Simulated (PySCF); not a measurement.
**Computed vibrations of ThOS**

ThOS (singlet). PySCF 2.14.0, RKS B3LYP, Th Stuttgart RSC 1997 with ECP60, O def2-SVP, S def2-SVP; non-relativistic Hamiltonian with scalar-relativistic core potentials where named; density fitting; no spin-orbit coupling. Central differences of gradients.

```xyz
3

Th    0.0000    0.0000    0.1788
O     0.0000    0.0000    2.0512
S     0.0000    0.0000   -2.3236
```

Run from Python with OMP_NUM_THREADS=2. Where DIIS fails, smearing, a level shift and second-order steps follow.
It took 34 s on 2 threads of Arm Neoverse V1, on a shared host.

(1) What are the harmonic wavenumbers and infrared intensities?

(2) Is this a minimum?

Answers

(1) Modes are labelled in C∞v; negative numbers are unstable modes, those under 60 cm⁻¹ near the noise; a finer grid moves soft modes by up to 10 cm⁻¹.
```
cm⁻¹  km/mol  symmetry
-112       –         π
-112       –         π
 403    66.9        σ+
 822   284.6        σ+
```

(2) No: 2 unstable; the lowest moves the atoms so:
```
Th  -0.11  0.00  0.00
O    0.93  0.00  0.00
S    0.35  0.00  0.00
```
